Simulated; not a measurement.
Saddle point of CH$_{6}$AlBrO, singlet (CH₅AlO ([CH3][AlH][OH]) + HBr → CH₄AlBrO ([CH3][Al]([OH])[Br]) + H₂; bonds formed: H2–H5; dative contacts that become bonds: Al1–Br6; bonds broken: Al1–H2, H5–Br6), PBE0-D4/def2-TZVP structure:

```
10
angstrom
Al -0.3108 -0.3552 0.2085
H 0.5891 -1.6130 0.7245
C 0.0002 0.4523 -1.5232
O -1.7497 -0.0617 1.0570
H 1.4736 -0.6060 1.4516
Br 1.7947 0.8008 1.8167
H -0.5297 -0.0963 -2.3082
H 1.0619 0.4573 -1.7809
H -0.3617 1.4834 -1.5421
H -1.9674 -0.4616 1.8962
```

Energies are electronic, without zero-point energy. Barriers and step energies count from the start structure reached by relaxing down the imaginary mode; all methods use the PBE0-D4 structures, on which another method's saddle can fall below an end. Computed with an electronic-structure code (basis: def2-TZVPP, with def2-QZVPP for the basis limit); correlated methods freeze the cores. Filled d shells of the heavier atoms are correlated. The def2 sets are not built for correlating such inner shells, so the correlated values are less sure here. B3LYP uses VWN-RPA correlation. Extrapolation: Hartree–Fock as exp(−7.88 √X), correlation as X^−2.97.

```tsv
method	barrier (kcal/mol)	step energy (kcal/mol)
SPW92	-3.03	-31.18
PBE-D4	-0.64	-32.74
BLYP-D4	0.87	-32.75
r2SCAN-D4	?	-34.85
B97M-V	2.75	-30.49
PBE0-D4	0.98	-33.45
B3LYP-D4	2.01	-33.28
r2SCAN0-D4	1.42	-35.03
BHLYP-D4	3.91	-34.00
CAM-B3LYP-D4	3.02	-32.69
wB97X-V	?	-33.03
wB97M-V	3.47	-33.44
B2PLYP	2.82	-33.87
PBE-QIDH	2.54	-34.46
RPA on PBE	?	-30.69
HF	8.17	-34.40
MP2	3.25	-35.06
CCSD	4.75	-32.70
CCSD(T)	3.90	-32.92
```

(1) Fill in the withheld barriers. (To be estimated.)

No T1 diagnostic of these runs exceeds 0.010.

Answers

(1) By the calculation: RPA on PBE 4.91; wB97X-V 3.70; r2SCAN-D4 0.18 kcal/mol. Each is the energy of the saddle less that of the start structure, by the same method.

For comparison, the barrier by CCSD(T) at an estimated basis limit (MP2 extrapolated from triple and quadruple zeta, plus CCSD(T) − MP2 in triple zeta) is 3.60 kcal/mol.

Labels in which every atom is bracketed show which atoms are joined, not bond orders.

For scale, one of the runs: CCSD(T)/def2-TZVPP, 236 basis functions, launched by `dft run in.yaml --threads 8 --pin off --events-out ev --progress --plain --max-ram 19148MiB`. Time: 70 s of wall clock on 8 CPU threads of an Intel Xeon Platinum 8375C; the host was shared. Peak host memory: 4.3 GiB.
